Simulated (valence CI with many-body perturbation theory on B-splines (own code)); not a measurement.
Og113+: electric-dipole lines

Computed by relativistic CI+MBPT: three valence electrons over a frozen Dirac-Fock core [He], a basis of 11 s, 11 p, 10 d, 8 f, 5 g, 2 h functions for each j, with the one-electron correlation potential Σ1, the two-electron term Σ2, the three-electron term Σ3, Breit, model QED; selected CI, second order for the rest, scaled by the run's own slope (own B-spline code, finite nucleus).

The last digits are not significant, and no measured levels were compared; by estimate large intervals hold to a few tenths of a per cent, small ones and those within an open d or f shell to about a per cent. The start configuration was taken from a lighter ion of the sequence.

Lines 51 to 100 of 595 in falling wavelength, among levels below 468370 × 10³ cm⁻¹, chosen from the strongest by gf and those to the six lowest levels. Wavelengths and rates use the calculated energies. Electric multipoles are in the length gauge, E1 and E2 with the static RPA response of the core. Weak lines are less certain than strong ones. Lines between different terms over intervals too small for the method are left out, as are lines whose strength nearly cancels. The highest levels of a list are the least certain.

Levels are named by their leading jj configuration (3d3/2^4 stands for four electrons in 3d with j = 3/2), which in mixed levels can hold well under half, so a name can repeat and another be missing. Letters in brackets count levels of one name in rising energy.

| λ vac (nm) | Upper | Lower | A (s⁻¹) | log gf | Branch % |
| --- | --- | --- | --- | --- | --- |
| 5.971 | (2s 2p1/2 5d5/2) J=3/2 | (2s 2p1/2 5p3/2) J=1/2 | 2.43e+11 | -0.28 | 0.0 |
| 5.925 | (2s^2 5d5/2) J=5/2 | (2s^2 5p3/2) J=3/2 | 3.32e+11 | 0.02 | 0.0 |
| 3.254 | (2p1/2^2 4f5/2) J=5/2 | (2p1/2^2 4d3/2) J=3/2 | 4.45e+11 | -0.37 | 0.0 |
| 3.249 | (2s 2p1/2 4f5/2) J=5/2 [b] | (2s 2p1/2 4d3/2) J=3/2 [b] | 3.57e+11 | -0.47 | 0.0 |
| 3.221 | (2s 2p1/2 4f5/2) J=5/2 [a] | (2s 2p1/2 4d3/2) J=3/2 [a] | 4.38e+11 | -0.39 | 0.0 |
| 3.206 | (2s 2p1/2 4f5/2) J=7/2 | (2s 2p1/2 4d3/2) J=5/2 | 4.53e+11 | -0.25 | 0.0 |
| 3.201 | (2s^2 4f5/2) J=5/2 | (2s^2 4d3/2) J=3/2 | 4.58e+11 | -0.37 | 0.0 |
| 3.148 | (2p1/2^2 4d5/2) J=5/2 | (2p1/2^2 4p3/2) J=3/2 | 5.57e+11 | -0.30 | 0.0 |
| 3.076 | (2s 2p1/2 4d5/2) J=7/2 | (2s 2p1/2 4p3/2) J=5/2 | 8.55e+11 | -0.01 | 0.0 |
| 3.055 | (2s 2p1/2 4d5/2) J=5/2 [a] | (2s 2p1/2 4p3/2) J=3/2 [a] | 8.74e+11 | -0.13 | 0.0 |
| 3.041 | (2s 2p1/2 4d5/2) J=5/2 [b] | (2s 2p1/2 4p3/2) J=3/2 [b] | 7.51e+11 | -0.20 | 0.0 |
| 3.023 | (2s^2 4d5/2) J=5/2 | (2s^2 4p3/2) J=3/2 | 9.07e+11 | -0.13 | 0.0 |
| 2.311 | (2s 2p1/2 6d3/2) J=3/2 [b] | (2s 2p1/2 6p1/2) J=1/2 [b] | 4.82e+12 | 0.19 | 0.3 |
| 2.306 | (2s 2p1/2 6d3/2) J=1/2 | (2s 2p1/2 6p1/2) J=1/2 [b] | 7.67e+12 | 0.09 | 0.3 |
| 2.304 | (2s 2p1/2 6p3/2) J=3/2 [b] | (2s 2p1/2 6s) J=1/2 [b] | 4.86e+12 | 0.19 | 1.2 |
| 2.302 | (2s 2p1/2 6p3/2) J=1/2 | (2s 2p1/2 6s) J=1/2 [b] | 7.78e+12 | 0.09 | 1.5 |
| 2.293 | (2p1/2^2 6p3/2) J=3/2 | (2p1/2^2 6s) J=1/2 | 8.82e+12 | 0.44 | 2.1 |
| 2.290 | (2p1/2^2 6d3/2) J=3/2 | (2p1/2^2 6p1/2) J=1/2 | 8.86e+12 | 0.45 | 1.4 |
| 2.289 | (2s 2p1/2 6p3/2) J=3/2 [a] | (2s 2p1/2 6s) J=1/2 [a] | 8.34e+12 | 0.42 | 1.7 |
| 2.288 | (2s^2 6d3/2) J=3/2 | (2s^2 6p1/2) J=1/2 | 8.90e+12 | 0.45 | 0.5 |
| 2.288 | (2s 2p1/2 6d3/2) J=3/2 [a] | (2s 2p1/2 6p1/2) J=1/2 [a] | 8.85e+12 | 0.44 | 0.8 |
| 2.287 | (2s^2 6p3/2) J=3/2 | (2s^2 6s) J=1/2 | 8.94e+12 | 0.45 | 4.9 |
| 2.285 | (2s 2p1/2 6p3/2) J=5/2 | (2s 2p1/2 6s) J=3/2 | 8.94e+12 | 0.62 | 5.5 |
| 2.284 | (2s 2p1/2 6d3/2) J=5/2 | (2s 2p1/2 6p1/2) J=3/2 | 8.94e+12 | 0.62 | 1.5 |
| 2.283 | (2s 2p1/2 6p3/2) J=3/2 [b] | (2s 2p1/2 6s) J=3/2 | 3.98e+12 | 0.10 | 1.0 |
| 2.276 | (2s 2p1/2 6d3/2) J=3/2 [b] | (2s 2p1/2 6p1/2) J=3/2 | 4.02e+12 | 0.10 | 0.2 |
| 1.312 | (2p1/2^2 3d5/2) J=5/2 | (2p1/2^2 3p3/2) J=3/2 | 2.55e+12 | -0.40 | 0.0 |
| 1.311 | (2s 2p1/2 5d3/2) J=3/2 [b] | (2s 2p1/2 5p1/2) J=1/2 [b] | 1.21e+13 | 0.10 | 0.4 |
| 1.309 | (2s 2p1/2 5d3/2) J=1/2 | (2s 2p1/2 5p1/2) J=1/2 [b] | 1.86e+13 | -0.02 | 0.5 |
| 1.306 | (2s 2p1/2 5p3/2) J=3/2 [b] | (2s 2p1/2 5s) J=1/2 [b] | 1.24e+13 | 0.10 | 2.1 |
| 1.306 | (2s 2p1/2 5p3/2) J=1/2 | (2s 2p1/2 5s) J=1/2 [b] | 1.96e+13 | 0.00 | 2.4 |
| 1.301 | (2s 2p1/2 3d5/2) J=5/2 [a] | (2s 2p1/2 3p3/2) J=3/2 [a] | 2.57e+12 | -0.41 | 0.0 |
| 1.300 | (2s 2p1/2 3d5/2) J=5/2 [b] | (2s 2p1/2 3p3/2) J=3/2 [b] | 2.16e+12 | -0.48 | 0.0 |
| 1.300 | (2p1/2^2 5p3/2) J=3/2 | (2p1/2^2 5s) J=1/2 | 2.27e+13 | 0.36 | 3.6 |
| 1.299 | (2s 2p1/2 3d5/2) J=7/2 | (2s 2p1/2 3p3/2) J=5/2 | 2.62e+12 | -0.28 | 0.0 |
| 1.298 | (2p1/2^2 5d3/2) J=3/2 | (2p1/2^2 5p1/2) J=1/2 | 2.22e+13 | 0.35 | 2.2 |
| 1.297 | (2s 2p1/2 5p3/2) J=3/2 [a] | (2s 2p1/2 5s) J=1/2 [a] | 2.25e+13 | 0.36 | 5.4 |
| 1.297 | (2s^2 5d3/2) J=3/2 | (2s^2 5p1/2) J=1/2 | 2.22e+13 | 0.35 | 0.7 |
| 1.296 | (2s 2p1/2 5d3/2) J=3/2 [a] | (2s 2p1/2 5p1/2) J=1/2 [a] | 2.19e+13 | 0.34 | 1.3 |
| 1.295 | (2s^2 5p3/2) J=3/2 | (2s^2 5s) J=1/2 | 2.29e+13 | 0.36 | 9.2 |
| 1.295 | (2s 2p1/2 5p3/2) J=5/2 | (2s 2p1/2 5s) J=3/2 | 2.29e+13 | 0.54 | 10.1 |
| 1.294 | (2s 2p1/2 5d3/2) J=5/2 | (2s 2p1/2 5p1/2) J=3/2 | 2.24e+13 | 0.53 | 2.5 |
| 1.293 | (2s 2p1/2 5p3/2) J=3/2 [b] | (2s 2p1/2 5s) J=3/2 | 1.02e+13 | 0.01 | 1.7 |
| 1.289 | (2s 2p1/2 5d3/2) J=3/2 [b] | (2s 2p1/2 5p1/2) J=3/2 | 9.99e+12 | 0.00 | 0.3 |
| 1.283 | (2s^2 3d5/2) J=5/2 | (2s^2 3p3/2) J=3/2 | 2.75e+12 | -0.39 | 0.0 |
| 0.7028 | (2s 2p1/2 6p1/2) J=3/2 | (2s 2p1/2 5d3/2) J=3/2 [b] | 1.45e+13 | -0.37 | 1.3 |
| 0.7015 | (2s 2p1/2 6p1/2) J=3/2 | (2s 2p1/2 5d3/2) J=5/2 | 4.91e+13 | 0.16 | 4.2 |
| 0.7013 | (2p1/2^2 6p1/2) J=1/2 | (2p1/2^2 5d3/2) J=3/2 | 6.55e+13 | -0.02 | 4.5 |
| 0.7012 | (2s 2p1/2 6p1/2) J=1/2 [a] | (2s 2p1/2 5d3/2) J=3/2 [a] | 6.52e+13 | -0.02 | 6.7 |
| 0.7012 | (2s^2 6p1/2) J=1/2 | (2s^2 5d3/2) J=3/2 | 6.55e+13 | -0.02 | 9.6 |

Question: How does gf follow from A for the line at 2.289 nm?

Answer: gf = 1.4992 × (2J+1)_upper × A / σ², with σ = 4369112 cm⁻¹ and 2J+1 = 4: gf = 2.62.

The run behind this took 2 min on one thread of Arm Neoverse V1. The host was shared, so the time is rough.
